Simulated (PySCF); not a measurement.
Isomers of C7H10OSi.

All values: PBE0/pcSseg-1 (PySCF) at GFN2-xTB geometries, gas phase, one conformer each.

Question: Rank by LUMO energy, lowest first.
A. `[CH2:1]=[CH:2][O:3][C:4]1=[CH:5][C:6](=[CH2:7])[SiH2:8][CH2:9]1` with C1–C2–O3–C4 165°, C2–O3–C4–C5 -18°
B. `[CH2:1]=[CH:2][O:3][C:4]1=[CH:5][C:6](=[CH2:7])[Si@H:8]1[CH3:9]` with C1–C2–O3–C4 -179°, C2–O3–C4–C5 -1°
C. `[CH2:1]=[CH:2][O:3]/[CH:4]=[C:5]1/[CH2:6][SiH2:7][C:8]1=[CH2:9]` with C1–C2–O3–C4 180°, C2–O3–C4–C5 180°
D. `[CH2:1]=[C:2]1[CH:3]=[C:4]([SiH2:5][CH3:6])[CH:7]=[CH:8][O:9]1` with C3–C4–Si5–C6 94°
E. `[CH:1]1=[CH:2][Si:3]2([CH:4]=[CH:5]1)[CH2:6][CH2:7][O:8][CH2:9]2` with C1–C2–Si3–C4 0°, C2–Si3–C4–C5 0°, C2–Si3–C6–C7 135°, Si3–C6–C7–O8 -35°

Answer: E (-1.66 eV), D (-1.37 eV), C (-1.09 eV), A (-0.67 eV), B (-0.53 eV).

Question: Rank by the highest IAO charge on any atom, highest value first.
A. `[CH3:1][O:2][SiH2:3][c:4]1[cH:5][cH:6][cH:7][cH:8][cH:9]1` with C1–O2–Si3–C4 180°, O2–Si3–C4–C5 1°
B. `[CH:1]#[C:2][C@:3]([CH:4]=[CH2:5])([CH:6]=[O:7])[CH2:8][SiH3:9]` with C2–C3–C4–C5 -29°, C2–C3–C6–O7 -147°, C2–C3–C8–Si9 160°
C. `[CH:1]1=[CH:2][Si:3]2([CH:4]=[CH:5]1)[CH2:6][CH2:7][O:8][CH2:9]2` with C1–C2–Si3–C4 0°, C2–Si3–C4–C5 0°, C2–Si3–C6–C7 135°, Si3–C6–C7–O8 -35°
D. `[CH2:1]=[CH:2][O:3][C:4]1=[CH:5][C:6](=[CH2:7])[Si@H:8]1[CH3:9]` with C1–C2–O3–C4 -179°, C2–O3–C4–C5 -1°
E. `[CH2:1]=[CH:2][O:3]/[CH:4]=[C:5]1/[CH2:6][SiH2:7][C:8]1=[CH2:9]` with C1–C2–O3–C4 180°, C2–O3–C4–C5 180°
F. `[CH2:1]=[C:2]1[CH:3]=[C:4]([SiH2:5][CH3:6])[CH:7]=[CH:8][O:9]1` with C3–C4–Si5–C6 94°

Answer: A (+1.010 e), C (+0.993 e), D (+0.899 e), F (+0.769 e), E (+0.736 e), B (+0.606 e).

Question: Rank by dipole moment, lowest first.
A. `[CH:1]#[C:2][C@@H:3]1[CH2:4][C@H:5]([CH:6]=[O:7])[CH2:8][SiH2:9]1` with C4–C5–C6–O7 -108°, C2–C3–C4–C5 -88°, C3–C4–C5–C6 66°, C4–C5–C8–Si9 45°, C5–C8–Si9–C3 -22°
B. `[CH2:1]=[C:2]([SiH2:3][CH3:4])[c:5]1[cH:6][cH:7][o:8][cH:9]1` with C1–C2–Si3–C4 -124°, C1–C2–C5–C6 -157°
C. `[OH:1][CH2:2][C:3]1=[CH:4][C@@:5]2([SiH3:6])[CH:7]=[CH:8][C@@H:9]12` with H–O1–C2–C3 -55°, O1–C2–C3–C4 81°
D. `[CH3:1][C:2]#[C:3][C@@H:4]1[CH2:5][C@:6]1([SiH3:7])[CH:8]=[O:9]` with C5–C6–C8–O9 149°
E. `[CH2:1]=[CH:2][O:3][C:4]1=[CH:5][C:6](=[CH2:7])[Si@H:8]1[CH3:9]` with C1–C2–O3–C4 -179°, C2–O3–C4–C5 -1°

Answer: B (0.43 D), E (0.61 D), C (1.50 D), A (2.79 D), D (3.14 D).

All values together:

| SMILES | μ (D) | HOMO (eV) | LUMO (eV) | lowest IAO charge (e) | highest IAO charge (e) | lowest Hirshfeld charge (e) | highest Hirshfeld charge (e) |
| --- | --- | --- | --- | --- | --- | --- | --- |
| C=COC1=CC(=C)[SiH2]C1 | 0.36 | -6.07 | -0.67 | -0.559 (C) | +0.756 (Si) | -0.168 (C) | +0.351 (Si) |
| C=C1C=C([SiH2]C)C=CO1 | 1.53 | -5.57 | -1.37 | -0.715 (C) | +0.769 (Si) | -0.212 (C) | +0.348 (Si) |
| CO[SiH2]c1ccccc1 | 0.75 | -7.30 | -0.44 | -0.638 (O) | +1.010 (Si) | -0.216 (O) | +0.390 (Si) |
| C=COC1=CC(=C)[Si@H]1C | 0.61 | -6.03 | -0.53 | -0.721 (C) | +0.899 (Si) | -0.208 (C) | +0.376 (Si) |
| C#C[C@@H]1C[C@H](C=O)C[SiH2]1 | 2.79 | -7.17 | -0.74 | -0.543 (C) | +0.759 (Si) | -0.192 (O) | +0.344 (Si) |
| C#C[C@](C=C)(C=O)C[SiH3] | 3.07 | -7.59 | -1.42 | -0.529 (C) | +0.606 (Si) | -0.157 (O) | +0.279 (Si) |
| C1=C[Si]2(C=C1)CCOC2 | 1.36 | -6.72 | -1.66 | -0.557 (C) | +0.993 (Si) | -0.166 (C) | +0.377 (Si) |
| CC#C[C@@H]1C[C@]1([SiH3])C=O | 3.14 | -7.16 | -0.78 | -0.436 (C) | +0.613 (Si) | -0.215 (O) | +0.303 (Si) |
| C=CO/C=C1/C[SiH2]C1=C | 1.38 | -5.91 | -1.09 | -0.543 (C) | +0.736 (Si) | -0.166 (C) | +0.347 (Si) |
| OCC1=C[C@@]2([SiH3])C=C[C@@H]12 | 1.50 | -7.04 | -0.59 | -0.546 (O) | +0.600 (Si) | -0.239 (O) | +0.305 (Si) |
| C=C([SiH2]C)c1ccoc1 | 0.43 | -6.42 | -0.78 | -0.716 (C) | +0.759 (Si) | -0.213 (C) | +0.341 (Si) |

Conformers: `[CH2:1]=[CH:2][O:3][C:4]1=[CH:5][C:6](=[CH2:7])[SiH2:8][CH2:9]1` with C1–C2–O3–C4 165°, C2–O3–C4–C5 -18°; `[CH2:1]=[C:2]1[CH:3]=[C:4]([SiH2:5][CH3:6])[CH:7]=[CH:8][O:9]1` with C3–C4–Si5–C6 94°; `[CH3:1][O:2][SiH2:3][c:4]1[cH:5][cH:6][cH:7][cH:8][cH:9]1` with C1–O2–Si3–C4 180°, O2–Si3–C4–C5 1°; `[CH2:1]=[CH:2][O:3][C:4]1=[CH:5][C:6](=[CH2:7])[Si@H:8]1[CH3:9]` with C1–C2–O3–C4 -179°, C2–O3–C4–C5 -1°; `[CH:1]#[C:2][C@@H:3]1[CH2:4][C@H:5]([CH:6]=[O:7])[CH2:8][SiH2:9]1` with C4–C5–C6–O7 -108°, C2–C3–C4–C5 -88°, C3–C4–C5–C6 66°, C4–C5–C8–Si9 45°, C5–C8–Si9–C3 -22°; `[CH:1]#[C:2][C@:3]([CH:4]=[CH2:5])([CH:6]=[O:7])[CH2:8][SiH3:9]` with C2–C3–C4–C5 -29°, C2–C3–C6–O7 -147°, C2–C3–C8–Si9 160°; `[CH:1]1=[CH:2][Si:3]2([CH:4]=[CH:5]1)[CH2:6][CH2:7][O:8][CH2:9]2` with C1–C2–Si3–C4 0°, C2–Si3–C4–C5 0°, C2–Si3–C6–C7 135°, Si3–C6–C7–O8 -35°; `[CH3:1][C:2]#[C:3][C@@H:4]1[CH2:5][C@:6]1([SiH3:7])[CH:8]=[O:9]` with C5–C6–C8–O9 149°; `[CH2:1]=[CH:2][O:3]/[CH:4]=[C:5]1/[CH2:6][SiH2:7][C:8]1=[CH2:9]` with C1–C2–O3–C4 180°, C2–O3–C4–C5 180°; `[OH:1][CH2:2][C:3]1=[CH:4][C@@:5]2([SiH3:6])[CH:7]=[CH:8][C@@H:9]12` with H–O1–C2–C3 -55°, O1–C2–C3–C4 81°; `[CH2:1]=[C:2]([SiH2:3][CH3:4])[c:5]1[cH:6][cH:7][o:8][cH:9]1` with C1–C2–Si3–C4 -124°, C1–C2–C5–C6 -157°.

Run times: 11 timed runs behind this (PBE0/pcSseg-1 NMR shielding; inputs of 19 atoms) took 34 to 94 s of wall time each (median 81 s), on one thread of Arm Neoverse N1 or Arm Neoverse V2. The hosts were shared with other jobs, which can slow a run.
